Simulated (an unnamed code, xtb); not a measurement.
Final energies of C2H11NSi2 (drawn as C[SiH2][SiH2]CN), multiplicity 1 in kcal/mol relative to the start "positions of C1 and Si2 exchanged", each level at its own relaxed geometry (xtb for GFN2-xTB, else the unnamed code in def2-TZVP; the unnamed code runs restricted). These are local relaxations, not a global search.

The structure taken as zero, at B3LYP (VWN5)/def2-TZVP:

```xyz
16

C     -0.9269     0.0247    -0.5674
Si    -2.7180     0.4731    -0.2131
Si     0.2202    -0.0524     0.9251
C      1.9695    -0.5932     0.4419
N      2.5180     0.2634    -0.6207
H     -3.5045     0.5374    -1.4711
H     -3.3425    -0.5416     0.6712
H     -2.8032     1.7948     0.4553
H     -0.5289     0.7617    -1.2734
H     -0.9152    -0.9451    -1.0774
H      0.2693     1.2810     1.5742
H     -0.3120    -1.0335     1.9087
H      2.5910    -0.4726     1.3350
H      1.9779    -1.6695     0.2079
H      3.4898     0.0421    -0.8061
H      2.0156     0.1296    -1.4902
```
Charge 0, spin multiplicity 1.

Some of these ends are very flat (a mode under 20 cm⁻¹), so their symmetry is not resolved and earns no star.

```csv
start,ends at B3LYP (VWN5) as,GFN2-xTB,PBE,B3LYP (VWN5)
"every atom displaced at random, sigma 0.30 A",same bonds (C1),4.8,-1.9,[?]
positions of C1 and Si2 exchanged,NC[SiH2]C[SiH3] (C1),0.0,0.0,0.0
positions of C1 and Si3 exchanged,NCC[SiH2][SiH3] (C1),-0.8,4.9,[?]
```

Task: Estimate the withheld B3LYP (VWN5) energies.

Result: 
- every atom displaced at random, sigma 0.30 A, B3LYP (VWN5): 0.5
- positions of C1 and Si3 exchanged, B3LYP (VWN5): 7.1
